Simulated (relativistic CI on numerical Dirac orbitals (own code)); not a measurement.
# Electric-dipole transitions in Cn CXI

Method of calculation: Dirac-Coulomb-Breit CI, separate exchange-only KLI orbitals for each configuration, model QED, unscaled Slater integrals (own radial code, finite nucleus).

CI space: 1s², 1s2s, 1s2p, 1s3s, 1s3p, 1s3d, 1s4s, 1s4p, 1s4d, 1s4f, 1s5s, 1s5p, 1s5d, 1s5f, 1s5g, 1s6s, 1s6p, 1s6d, 2s². Levels of other configurations are missing.

| λ vac (nm) | Lower | Upper | A (s⁻¹) | gf | Branching (%) |
| --- | --- | --- | --- | --- | --- |
| 0.03420 | 1s2p ³P°1 [3] | 1s3d ³D2 [13] | 1.05e+16 | 9.23e-01 | 80.4 |
| 0.04996 | 1s2p ³P°2 [6] | 1s3d ³D3 [16] | 9.52e+15 | 2.49e+00 | 97.4 |
| 0.05009 | 1s2p ¹P°1 [7] | 1s3d ¹D2 [17] | 8.55e+15 | 1.61e+00 | 82.2 |
| 0.10151 | 1s2s ³S1 [2] | 1s2p ³P°2 [6] | 9.73e+14 | 7.52e-01 | 46.8 |
| 0.10175 | 1s3d ³D3 [16] | 1s5f ³F°4 [45] | 6.92e+14 | 9.67e-01 | 60.0 |
| 0.13756 | 1s3p ³P°2 [12] | 1s4d ³D3 [27] | 1.04e+15 | 2.06e+00 | 24.3 |
| 0.13759 | 1s3d ³D2 [13] | 1s4f ³F°3 [26] | 2.11e+15 | 4.20e+00 | 88.9 |
| 0.13778 | 1s3d ³D1 [14] | 1s4f ³F°2 [28] | 1.90e+15 | 2.70e+00 | 80.0 |
| 0.13789 | 1s3p ¹P°1 [15] | 1s4d ¹D2 [29] | 9.35e+14 | 1.33e+00 | 20.2 |
| 0.14773 | 1s3d ³D3 [16] | 1s4f ³F°4 [30] | 2.08e+15 | 6.11e+00 | 94.8 |
| 0.14784 | 1s3d ¹D2 [17] | 1s4f ¹F°3 [31] | 1.97e+15 | 4.53e+00 | 90.3 |
| 0.29552 | 1s4p ³P°2 [22] | 1s5d ³D3 [41] | 2.08e+14 | 1.91e+00 | 9.3 |
| 0.29562 | 1s4d ³D2 [23] | 1s5f ³F°3 [40] | 3.73e+14 | 3.42e+00 | 29.6 |
| 0.29597 | 1s4d ³D1 [24] | 1s5f ³F°2 [42] | 3.36e+14 | 2.21e+00 | 26.7 |
| 0.31440 | 1s4f ³F°3 [26] | 1s5g ³G4 [44] | 6.45e+14 | 8.60e+00 | 93.3 |
| 0.31443 | 1s4d ³D3 [27] | 1s5f ³F°4 [45] | 3.92e+14 | 5.23e+00 | 33.9 |
| 0.31454 | 1s4f ³F°2 [28] | 1s5g ³G3 [46] | 6.14e+14 | 6.37e+00 | 88.8 |
| 0.31465 | 1s4d ¹D2 [29] | 1s5f ¹F°3 [47] | 3.73e+14 | 3.88e+00 | 32.3 |
| 0.32311 | 1s4f ³F°4 [30] | 1s5g ³G5 [48] | 6.44e+14 | 1.11e+01 | 96.6 |
| 0.32321 | 1s4f ¹F°3 [31] | 1s5g ¹G4 [49] | 6.26e+14 | 8.82e+00 | 93.9 |
| 0.34061 | 1s3p ³P°1 [8] | 1s3d ³D2 [13] | 1.16e+14 | 1.01e+00 | 0.9 |
| 0.34173 | 1s3s ³S1 [9] | 1s3p ³P°2 [12] | 1.60e+14 | 1.40e+00 | 7.3 |
| 0.37829 | 1s4p ³P°2 [22] | 1s5s ³S1 [33] | 1.77e+14 | 1.14e+00 | 14.5 |
| 0.54470 | 1s5p ³P°2 [36] | 1s6d ³D3 [58] | 6.03e+13 | 1.88e+00 | 4.6 |
| 0.82599 | 1s4p ³P°1 [18] | 1s4d ³D2 [23] | 3.48e+13 | 1.78e+00 | 0.6 |
| 0.82964 | 1s4s ³S1 [19] | 1s4p ³P°2 [22] | 3.87e+13 | 1.99e+00 | 2.8 |
| 1.6485 | 1s5p ³P°1 [32] | 1s5d ³D2 [37] | 1.20e+13 | 2.45e+00 | 0.4 |
| 1.6565 | 1s5s ³S1 [33] | 1s5p ³P°2 [36] | 1.25e+13 | 2.56e+00 | 1.5 |
| 2.8991 | 1s6p ³P°1 [50] | 1s6d ³D2 [55] | 4.86e+12 | 3.06e+00 | 0.3 |
| 2.9136 | 1s6s ³S1 [51] | 1s6p ³P°2 [54] | 4.89e+12 | 3.11e+00 | 0.9 |

Terms are leading LS components. Brackets give the number of a level in order of energy, since labels repeat. The list gives strong lines, with weight on those to low levels, without lines whose two gauges differ by over a factor of 2.5, among the lowest 59 of 60 levels, so that lines to higher ones, which can be the strongest, are missing. Levels whose partners in the same complex of configurations lie outside the list can be far off, and so can their lines. Rates are taken at the computed energies, electric ones in the length gauge.

At this charge energies of transitions that change n are usually good to better than 1 %, and those within a shell (Δn = 0) to a few per cent.

LS names give the leading component of a level, which can be under half, so a name can repeat, a term be missing and a line seem to break the LS rules.

Time and hardware: a run of the calculation behind this took 2.9 s on one thread (processor not recorded).
